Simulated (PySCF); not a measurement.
Dipole moment (D) of eight silicon and germanium compounds: PBE beside HF, computed with PySCF for isolated molecules in the bases named; differences from unrounded values. The eight are the first of their class met in an unordered collection, after screening for sound electronic states; none was chosen by its value, except that the dipole had to exceed 0.05 D. Each molecule has one DFT geometry for both levels.

```tsv
molecule	basis	HF	PBE	difference
silene (CH4Si), SMILES C=[SiH2]	def2-TZVPD	1.16	0.64	-0.51
C₃H₈GeO, SMILES C/C=C/[O][GeH3]	def2-TZVP	1.64	1.38	-0.26
Si(H)(PH2)3 (H7P3Si), SMILES [SiH](P)(P)P	def2-TZVP	0.78	0.61	-0.17
C5H8Si, SMILES C#C[C@@H]1C[C@@H]1[SiH3]	def2-TZVP	1.04	1.13	0.09
CH7FO2Si2, SMILES [SiH2]([C@H]([SiH2]F)O)O	def2-TZVP	1.68	1.57	-0.12
Si(Br)(Me)(OH)2 (CH5BrO2Si), SMILES Br[Si](O)(O)C	def2-TZVP	0.97	0.91	-0.06
SiFClBr2, SMILES F[Si](Cl)(Br)Br	def2-TZVP	0.80	0.71	-0.09
C3H7NSi, SMILES C=C=CN[SiH3]	def2-TZVP	1.24	1.25	0.01
```

PBE lies below HF in 6 and above it in 2 of the eight; the mean signed difference is -0.14 and the largest -0.51 D.
